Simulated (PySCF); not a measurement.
GaH₆NO₃, neutral, multiplicity 1. Atoms are numbered in the order given.

```xyz
11

Ga     0.0000     0.0000     0.1914
O      1.3245     1.2053     0.4537
H      2.0186     0.8567     1.0262
O      0.3815    -1.7497     0.4537
H     -0.2673    -2.1766     1.0262
O     -1.7061     0.5444     0.4537
H     -1.7513     1.3198     1.0262
N      0.0000     0.0000    -1.8862
H     -0.9148     0.2941    -2.2325
H      0.2027    -0.9393    -2.2325
H      0.7121     0.6452    -2.2325
```

The structure is a stationary point at r2SCAN-D4/def2-SVP. One conformer was computed; it need not be the lowest.

These are C-PCM-B3LYP/def2-SVP (PySCF) values and carry that method's errors.

The values are the electrostatic part of the solvation free energy, E(continuum) − E(gas) at the gas-phase geometry, in a cavity of scaled van der Waals radii (PySCF's table); cavitation and dispersion terms are not included. A continuum can't describe solvent molecules that bind to the metal. In vacuum the orbital gap is 7.23 eV. The dipole moment in vacuum is 3.09 D.

```json
[
 {"solvent": "water", "ε": "78.36", "ΔG(elec) (kcal/mol)": "-17.4", "dipole (D)": "3.52", "gap (eV)": "7.71"},
 {"solvent": "ethylethanoate", "ε": "5.99", "ΔG(elec) (kcal/mol)": "[?]", "dipole (D)": "[?]", "gap (eV)": "[?]"},
 {"solvent": "1-octanol", "ε": "9.86", "ΔG(elec) (kcal/mol)": "-15.7", "dipole (D)": "3.47", "gap (eV)": "7.69"}
]
```

**Question.** Complete the blanks. (The exact figures need the calculation; the answer reports its results.)

**Answer.** 
- ethylethanoate, ΔG(elec) (kcal/mol): -14.5
- ethylethanoate, dipole (D): 3.44
- ethylethanoate, gap (eV): 7.67
